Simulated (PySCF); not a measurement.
# Telling isomers of C₅H₉NO₃Si apart by NMR

[PySCF 2.14: geometry: GFN2-xTB; PBE0/pcSseg-1 with gauge-including orbitals; one computed conformer; equivalent nuclei averaged; gas phase; no relativistic terms]

Referencing at the same level of theory: 1H, 13C vs TMS. Where no couplings were computed, multiplicities follow the n + 1 count of equivalent neighbours, and m marks all less simple cases (inequivalent or close neighbours, rings, F or P nearby). Shifts are as computed. Against solution values, carbons near 30 ppm lie about +3 ppm off and those near 130 ppm about +5 ppm. Of 1309 compounds with measured shifts, 239 miss one by over three times the rms of a fit or turn the order of signals round; such compounds aren't used in these exercises. OH and NH positions are gas-phase values without hydrogen bonding to other molecules.

(1) Tabulate the signals of `C=NC(=C)O[SiH2]OC(C)=O`, `CCOc1nocc1O[SiH3]`, `CO[Si@H](O)n1ccc(O)c1`, `COCc1nocc1O[SiH3]` and their relative energies.

(2) What is the quickest way to tell CCOc1nocc1O[SiH3] from CO[Si@H](O)n1ccc(O)c1?

(3) What is the quickest way to tell CCOc1nocc1O[SiH3] from COCc1nocc1O[SiH3]?

(4) What is the quickest way to tell C=NC(=C)O[SiH2]OC(C)=O from CCOc1nocc1O[SiH3]?

## Answers

(1) 
```tsv
SMILES	carbon types	δC	δH	E rel. (kcal/mol)
C=NC(=C)O[SiH2]OC(C)=O	2×C 2×CH2 1×CH3	176.8, 168.8, 155.1, 81.3, 23.9	7.89 (d, 1H), 7.04 (d, 1H), 5.20 (s, 2H), 4.10 (m, 1H), 4.07 (m, 1H), 2.17 (s, 3H)	26.4
CCOc1nocc1O[SiH3]	2×C 1×CH 1×CH2 1×CH3	169.4, 150.3, 137.5, 67.5, 14.8	8.06 (s, 1H), 5.20 (s, 3H), 4.65 (q, 2H), 1.59 (t, 3H)	84.9
CO[Si@H](O)n1ccc(O)c1	1×C 3×CH 1×CH3	155.3, 121.6, 107.2, 104.2, 53.7	6.47 (m, 1H), 6.19 (m, 1H), 6.18 (m, 1H), 4.85 (s, 1H), 4.14 (s, 3H), 3.50 (br s, 1H), 2.32 (br s, 1H)	0.0
COCc1nocc1O[SiH3]	2×C 1×CH 1×CH2 1×CH3	158.4, 147.6, 145.7, 64.0, 59.5	8.28 (s, 1H), 5.13 (s, 3H), 4.73 (s, 2H), 3.78 (s, 3H)	93.5
```

Energies are electronic energies at PBE0/pcSseg-1 on these geometries, without zero-point or thermal terms, each for the one conformer computed, which needn't be the lowest.

(2) Both give the same number of carbon signals, but DEPT or the intensities differ. The first has an sp3 CH2 bonded to O at 67.5 ppm, the second an aromatic CH next to a ring nitrogen at 104.2 ppm. Their most deshielded carbons lie at 169.4 and 155.3 ppm. In the proton spectra the most deshielded non-exchanging signals are 8.06 (s, 1H) and 6.47 (m, 1H).

(3) Both give the same number of carbon signals, with the same numbers of each carbon type, so the positions decide. The first has a methyl carbon (CH3) at 14.8 ppm, the second a methyl carbon bonded to O (CH3) at 59.5 ppm. Their most deshielded carbons lie at 169.4 and 158.4 ppm.

(4) Both give the same number of carbon signals, but DEPT or the intensities differ. The first has a C=N carbon (CH2) at 155.1 ppm, the second an aromatic CH next to the ring oxygen at 150.3 ppm. Their most deshielded carbons lie at 176.8 and 169.4 ppm.

Time and hardware: 4 timed runs behind this (PBE0/pcSseg-1 NMR shielding; inputs of 19 atoms) needed 55 s to 1.7 min of wall time each, on one thread of Arm Neoverse N1 or Arm Neoverse V2. The hosts were shared, so the times are rough.
